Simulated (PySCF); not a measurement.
PySCF input for AlBr₂, SMILES [Br][Al+][Br], charge +1, PBE/def2-TZVPD. Coordinates come from a B3LYP-D3(BJ)/def2-TZVP optimisation. The spin state was assumed, not searched. The isomer is the one that the SMILES or the coordinates give; other isomers of the formula were not compared.

```python
import numpy as np
from pyscf import gto, scf, dft, lo
from pyscf.data import radii
from pyscf.prop.polarizability import rks as pol

mol = gto.M(
    atom='''
    Al    0.00000000    0.00000000    0.00000000
    Br    0.00000000    0.00000000   -2.15640078
    Br    0.00000000    0.00000000    2.15640078
    ''',
    basis='def2-TZVPD',
    charge=1,
    spin=0,
    symmetry=True,
    symmetry_subgroup='D2h',
    max_memory=1600,
    verbose=4,
)
mf = dft.RKS(mol, xc='pbe').density_fit(auxbasis='def2-universal-jkfit')
mf.grids.level = 3
mf.conv_tol = 1e-10
mf.max_cycle = 100
mf.kernel()
mf.analyze()

# [left out here: the lines that compute and print the populations, bond orders and multipoles]
```

It prints:

```
PySCF version 2.14.0

[INPUT] verbose = 4
[INPUT] num. atoms = 3
[INPUT] num. electrons = 82
[INPUT] charge = 1
[INPUT] spin (= nelec alpha-beta = 2S) = 0
[INPUT] symmetry True subgroup D2h
[INPUT] Mole.unit = angstrom
[INPUT] Symbol           X                Y                Z      unit          X                Y                Z       unit  Magmom
[INPUT]  1 Al     0.000000000000   0.000000000000   0.000000000000 AA    0.000000000000   0.000000000000   0.000000000000 Bohr   0.0
[INPUT]  2 Br     0.000000000000   0.000000000000  -2.156400780000 AA    0.000000000000   0.000000000000  -4.075006888998 Bohr   0.0
[INPUT]  3 Br     0.000000000000   0.000000000000   2.156400780000 AA    0.000000000000   0.000000000000   4.075006888998 Bohr   0.0

nuclear repulsion = 373.619000279577
point group symmetry = Dooh, use subgroup D2h
symmetry origin: [0. 0. 0.]
symmetry axis x: [1. 0. 0.]
symmetry axis y: [0. 1. 0.]
symmetry axis z: [0. 0. 1.]
num. orbitals of irrep Ag = 37
num. orbitals of irrep B1g = 9
num. orbitals of irrep B2g = 16
num. orbitals of irrep B3g = 16
num. orbitals of irrep Au = 7
num. orbitals of irrep B1u = 32
num. orbitals of irrep B2u = 20
num. orbitals of irrep B3u = 20
number of shells = 53
number of NR pGTOs = 293
number of NR cGTOs = 157
basis = def2-TZVPD
ecp = {}


[settings echo left out]
init E= -5388.13684413192
HOMO (B2g) = -0.316714747145632  LUMO (Ag) = -0.134272125314058  gap/eV = 4.96452
cycle= 1 E= -5389.6103598308  delta_E= -1.47  |g|= 0.591  |ddm|=  2.3
HOMO (B3g) = -0.498851387374915  LUMO (Ag) = -0.378156768364125  gap/eV = 3.28427
cycle= 2 E= -5389.52253792811  delta_E= 0.0878  |g|= 0.694  |ddm|= 1.45
HOMO (B3g) = -0.506736078990032  LUMO (Ag) = -0.332950887000415  gap/eV = 4.72894
cycle= 3 E= -5389.62852389202  delta_E= -0.106  |g|= 0.357  |ddm|= 1.16
HOMO (B3g) = -0.494321824975405  LUMO (Ag) = -0.34076304321064  gap/eV = 4.17855
cycle= 4 E= -5389.66062619544  delta_E= -0.0321  |g|= 0.0226  |ddm|= 0.37
[...]
MO #68 (B3u #8), energy= 0.0406089721154288 occ= 0
MO #69 (Ag #20), energy= 0.0412389193282513 occ= 0
MO #70 (B1g #4), energy= 0.0412389673285865 occ= 0
MO #71 (B2u #9), energy= 0.0563490378748774 occ= 0
MO #72 (B3u #9), energy= 0.0563490378748721 occ= 0
MO #73 (B1u #15), energy= 0.063595127440415 occ= 0
MO #74 (B2g #8), energy= 0.122951786885052 occ= 0
MO #75 (B3g #8), energy= 0.122951786885045 occ= 0
MO #76 (B1u #16), energy= 0.155171138790726 occ= 0
MO #77 (Ag #21), energy= 0.203490675288061 occ= 0
MO #78 (B2u #10), energy= 0.209267949105115 occ= 0
MO #79 (B3u #10), energy= 0.20926794910511 occ= 0
MO #80 (B1u #17), energy= 0.231064027626266 occ= 0
MO #81 (Au #3), energy= 0.23106403609404 occ= 0
MO #82 (Ag #22), energy= 0.235423351760647 occ= 0
MO #83 (Ag #23), energy= 0.285003068789355 occ= 0
MO #84 (B1g #5), energy= 0.285003177110172 occ= 0
MO #85 (B2u #11), energy= 0.296415005433712 occ= 0
MO #86 (B3u #11), energy= 0.296415005433721 occ= 0
MO #87 (B2g #9), energy= 0.317051750904869 occ= 0
MO #88 (B3g #9), energy= 0.317051750904808 occ= 0
MO #89 (B1u #18), energy= 0.340614967028262 occ= 0
MO #90 (Ag #24), energy= 0.357437253011342 occ= 0
MO #91 (B1u #19), energy= 0.384388765860759 occ= 0
MO #92 (B2g #10), energy= 0.415417233779726 occ= 0
MO #93 (B3g #10), energy= 0.415417233779729 occ= 0
MO #94 (Ag #25), energy= 0.424674334076546 occ= 0
MO #95 (B2u #12), energy= 0.47696303257468 occ= 0
MO #96 (B3u #12), energy= 0.476963032574677 occ= 0
MO #97 (Au #4), energy= 0.510846652330716 occ= 0
MO #98 (B1u #20), energy= 0.510847063791925 occ= 0
MO #99 (B1g #6), energy= 0.519555995341588 occ= 0
MO #100 (Ag #26), energy= 0.519556337792737 occ= 0
MO #101 (B2g #11), energy= 0.605136788954518 occ= 0
MO #102 (B3g #11), energy= 0.605136788954526 occ= 0
MO #103 (B1u #21), energy= 0.687788960158565 occ= 0
MO #104 (Ag #27), energy= 0.696720429040315 occ= 0
MO #105 (B2u #13), energy= 0.729814860915901 occ= 0
MO #106 (B3u #13), energy= 0.729814860915889 occ= 0
MO #107 (B1u #22), energy= 0.927804185601486 occ= 0
MO #108 (Ag #28), energy= 1.02372224859981 occ= 0
MO #109 (B1u #23), energy= 1.22851491092021 occ= 0
MO #110 (Au #5), energy= 1.22851570135503 occ= 0
MO #111 (B2g #12), energy= 1.23012632580402 occ= 0
MO #112 (B3g #12), energy= 1.23012632580402 occ= 0
MO #113 (Ag #29), energy= 1.2386287998735 occ= 0
MO #114 (B1g #7), energy= 1.23862965888029 occ= 0
MO #115 (B2u #14), energy= 1.23935179803929 occ= 0
MO #116 (B3u #14), energy= 1.23935179803929 occ= 0
MO #117 (B2g #13), energy= 1.2465772366221 occ= 0
MO #118 (B3g #13), energy= 1.24657723662212 occ= 0
MO #119 (B1g #8), energy= 1.27196036545182 occ= 0
MO #120 (Ag #30), energy= 1.27196069469665 occ= 0
MO #121 (B2u #15), energy= 1.27948444916005 occ= 0
MO #122 (B3u #15), energy= 1.27948444916002 occ= 0
MO #123 (Ag #31), energy= 1.33366095274194 occ= 0
MO #124 (B1u #24), energy= 1.34279869488818 occ= 0
MO #125 (Au #6), energy= 1.39447756681599 occ= 0
MO #126 (B1u #25), energy= 1.39447797297324 occ= 0
MO #127 (B2u #16), energy= 1.39601990391184 occ= 0
MO #128 (B3u #16), energy= 1.39601990391184 occ= 0
MO #129 (B2u #17), energy= 1.47591414306176 occ= 0
MO #130 (B3u #17), energy= 1.47591414306175 occ= 0
MO #131 (B2g #14), energy= 1.49752455341691 occ= 0
MO #132 (B3g #14), energy= 1.4975245534169 occ= 0
MO #133 (B1u #26), energy= 1.52829881099393 occ= 0
MO #134 (B2g #15), energy= 1.54535708670394 occ= 0
MO #135 (B3g #15), energy= 1.54535708670392 occ= 0
MO #136 (Ag #32), energy= 1.56889908952435 occ= 0
MO #137 (B1u #27), energy= 1.88408314772853 occ= 0
MO #138 (Ag #33), energy= 2.00249654154191 occ= 0
MO #139 (B2u #18), energy= 2.03931824904657 occ= 0
MO #140 (B3u #18), energy= 2.03931824904655 occ= 0
MO #141 (B1u #28), energy= 2.86991532884677 occ= 0
MO #142 (B1u #29), energy= 3.80162070944182 occ= 0
MO #143 (Au #7), energy= 3.8016389776869 occ= 0
MO #144 (Ag #34), energy= 3.82571435361698 occ= 0
MO #145 (B1g #9), energy= 3.82573282230335 occ= 0
MO #146 (B2u #19), energy= 3.83875736037229 occ= 0
MO #147 (B3u #19), energy= 3.83875736037223 occ= 0
MO #148 (B2g #16), energy= 3.87510657155998 occ= 0
MO #149 (B3g #16), energy= 3.87510657156005 occ= 0
MO #150 (Ag #35), energy= 3.92290942672637 occ= 0
MO #151 (B1u #30), energy= 4.03516096303058 occ= 0
MO #152 (Ag #36), energy= 6.81001091754807 occ= 0
MO #153 (B1u #31), energy= 7.28060162314579 occ= 0
MO #154 (Ag #37), energy= 7.60950258754301 occ= 0
MO #155 (B2u #20), energy= 8.7705474208077 occ= 0
MO #156 (B3u #20), energy= 8.77054742080763 occ= 0
MO #157 (B1u #32), energy= 9.7091710610244 occ= 0
 ** Mulliken pop on meta-lowdin orthogonal AOs  **
 ** Mulliken pop  **
pop of  0 Al 1s           1.99996
pop of  0 Al 2s           1.99931
pop of  0 Al 3s           0.77319
pop of  0 Al 4s           0.01683
pop of  0 Al 5s           0.00015
pop of  0 Al 6s           0.00082
pop of  0 Al 2px          1.99974
pop of  0 Al 2py          1.99974
pop of  0 Al 2pz          1.99975
pop of  0 Al 3px          0.32037
pop of  0 Al 3py          0.32037
pop of  0 Al 3pz          0.52264
pop of  0 Al 4px          0.00656
pop of  0 Al 4py          0.00656
pop of  0 Al 4pz          0.01836
pop of  0 Al 5px          0.00142
pop of  0 Al 5py          0.00142
pop of  0 Al 5pz          0.00162
pop of  0 Al 6px          0.00009
pop of  0 Al 6py          0.00009
pop of  0 Al 6pz          0.00038
pop of  0 Al 3dxy         0.00000
pop of  0 Al 3dyz         0.01285
pop of  0 Al 3dz^2        0.00592
pop of  0 Al 3dxz         0.01285
pop of  0 Al 3dx2-y2      0.00000
pop of  0 Al 4dxy         0.00000
pop of  0 Al 4dyz         0.00022
pop of  0 Al 4dz^2        0.00121
pop of  0 Al 4dxz         0.00022
pop of  0 Al 4dx2-y2      0.00000
pop of  0 Al 5dxy         0.00000
pop of  0 Al 5dyz         0.00380
pop of  0 Al 5dz^2        0.00144
pop of  0 Al 5dxz         0.00380
pop of  0 Al 5dx2-y2      0.00000
pop of  0 Al 4f-3         0.00000
pop of  0 Al 4f-2         0.00000
pop of  0 Al 4f-1         0.00373
pop of  0 Al 4f+0         0.00377
pop of  0 Al 4f+1         0.00373
pop of  0 Al 4f+2         0.00000
pop of  0 Al 4f+3         0.00000
pop of  1 Br 1s           1.99997
pop of  1 Br 2s           1.99923
pop of  1 Br 3s           1.99861
pop of  1 Br 4s           1.87517
pop of  1 Br 5s           0.00187
pop of  1 Br 6s           0.00196
pop of  1 Br 7s           0.00082
pop of  1 Br 2px          1.99998
pop of  1 Br 2py          1.99998
pop of  1 Br 2pz          1.99998
pop of  1 Br 3px          1.99973
pop of  1 Br 3py          1.99973
pop of  1 Br 3pz          1.99965
pop of  1 Br 4px          1.81310
pop of  1 Br 4py          1.81310
pop of  1 Br 4pz          1.42883
pop of  1 Br 5px          0.00284
pop of  1 Br 5py          0.00284
pop of  1 Br 5pz          0.00496
pop of  1 Br 6px          0.00077
pop of  1 Br 6py          0.00077
pop of  1 Br 6pz          0.00080
pop of  1 Br 7px          0.00029
pop of  1 Br 7py          0.00029
pop of  1 Br 7pz          0.00061
pop of  1 Br 3dxy         1.99990
pop of  1 Br 3dyz         1.99987
pop of  1 Br 3dz^2        1.99985
pop of  1 Br 3dxz         1.99987
pop of  1 Br 3dx2-y2      1.99990
pop of  1 Br 4dxy         0.00008
pop of  1 Br 4dyz         0.00702
pop of  1 Br 4dz^2        0.01212
pop of  1 Br 4dxz         0.00702
pop of  1 Br 4dx2-y2      0.00008
pop of  1 Br 5dxy         0.00001
pop of  1 Br 5dyz         0.00101
pop of  1 Br 5dz^2        0.00131
pop of  1 Br 5dxz         0.00101
pop of  1 Br 5dx2-y2      0.00001
pop of  1 Br 6dxy         0.00000
pop of  1 Br 6dyz         0.00007
pop of  1 Br 6dz^2        0.00019
pop of  1 Br 6dxz         0.00007
pop of  1 Br 6dx2-y2      0.00000
pop of  1 Br 7dxy         0.00000
pop of  1 Br 7dyz         0.00023
pop of  1 Br 7dz^2        0.00004
pop of  1 Br 7dxz         0.00023
pop of  1 Br 7dx2-y2      0.00000
pop of  1 Br 4f-3         0.00000
pop of  1 Br 4f-2         0.00000
pop of  1 Br 4f-1         0.00070
pop of  1 Br 4f+0         0.00136
pop of  1 Br 4f+1         0.00070
pop of  1 Br 4f+2         0.00000
pop of  1 Br 4f+3         0.00000
pop of  2 Br 1s           1.99997
pop of  2 Br 2s           1.99923
pop of  2 Br 3s           1.99861
pop of  2 Br 4s           1.87517
pop of  2 Br 5s           0.00187
pop of  2 Br 6s           0.00196
pop of  2 Br 7s           0.00082
pop of  2 Br 2px          1.99998
pop of  2 Br 2py          1.99998
pop of  2 Br 2pz          1.99998
pop of  2 Br 3px          1.99973
pop of  2 Br 3py          1.99973
pop of  2 Br 3pz          1.99965
pop of  2 Br 4px          1.81310
pop of  2 Br 4py          1.81310
pop of  2 Br 4pz          1.42883
pop of  2 Br 5px          0.00284
pop of  2 Br 5py          0.00284
pop of  2 Br 5pz          0.00496
pop of  2 Br 6px          0.00077
pop of  2 Br 6py          0.00077
pop of  2 Br 6pz          0.00080
pop of  2 Br 7px          0.00029
pop of  2 Br 7py          0.00029
pop of  2 Br 7pz          0.00061
pop of  2 Br 3dxy         1.99990
pop of  2 Br 3dyz         1.99987
pop of  2 Br 3dz^2        1.99985
pop of  2 Br 3dxz         1.99987
pop of  2 Br 3dx2-y2      1.99990
pop of  2 Br 4dxy         0.00008
pop of  2 Br 4dyz         0.00702
pop of  2 Br 4dz^2        0.01212
pop of  2 Br 4dxz         0.00702
pop of  2 Br 4dx2-y2      0.00008
pop of  2 Br 5dxy         0.00001
pop of  2 Br 5dyz         0.00101
pop of  2 Br 5dz^2        0.00131
pop of  2 Br 5dxz         0.00101
pop of  2 Br 5dx2-y2      0.00001
pop of  2 Br 6dxy         0.00000
pop of  2 Br 6dyz         0.00007
pop of  2 Br 6dz^2        0.00019
pop of  2 Br 6dxz         0.00007
pop of  2 Br 6dx2-y2      0.00000
pop of  2 Br 7dxy         0.00000
pop of  2 Br 7dyz         0.00023
pop of  2 Br 7dz^2        0.00004
pop of  2 Br 7dxz         0.00023
pop of  2 Br 7dx2-y2      0.00000
pop of  2 Br 4f-3         0.00000
pop of  2 Br 4f-2         0.00000
pop of  2 Br 4f-1         0.00070
pop of  2 Br 4f+0         0.00136
pop of  2 Br 4f+1         0.00070
pop of  2 Br 4f+2         0.00000
pop of  2 Br 4f+3         0.00000
 [note: PySCF takes these on meta-Lowdin orbitals]
 ** Mulliken atomic charges  **
charge of    0Al =      0.95708
charge of    1Br =      0.02146
charge of    2Br =      0.02146

WARN: System has nonzero charge 1; the dipole moment is origin-dependent.
Location of origin: [0. 0. 0.]

Dipole moment(X, Y, Z, Debye):  0.00000,  0.00000, -0.00000
Mulliken charges [0.9381 0.031  0.031 ] spin [0. 0. 0.]
lowdin charges [-0.0954  0.5477  0.5477] spin [0. 0. 0.]
meta_lowdin charges [0.9571 0.0215 0.0215] spin [0. 0. 0.]
IAO charges [0.9954 0.0023 0.0023] spin [0. 0. 0.]
bond order Al1-Br2: Mayer 1.330, Wiberg (Lowdin) 2.421
bond order Al1-Br3: Mayer 1.330, Wiberg (Lowdin) 2.421
bond order Br2-Br3: Mayer 0.065, Wiberg (Lowdin) 0.272
dipole / D [0. 0. 0.] traceless quadrupole (Buckingham) / D A [[-6.3351  0.      0.    ]
 [ 0.     -6.3351  0.    ]
 [ 0.      0.     12.6702]]
ESP charges [0.5784 0.2108 0.2108]
Isotropic polarizability 61.6933280581
Polarizability anisotropy 46.2179023306
```

The calculation finished and met its thresholds.

Cost: about 27 core-seconds (a rough figure).
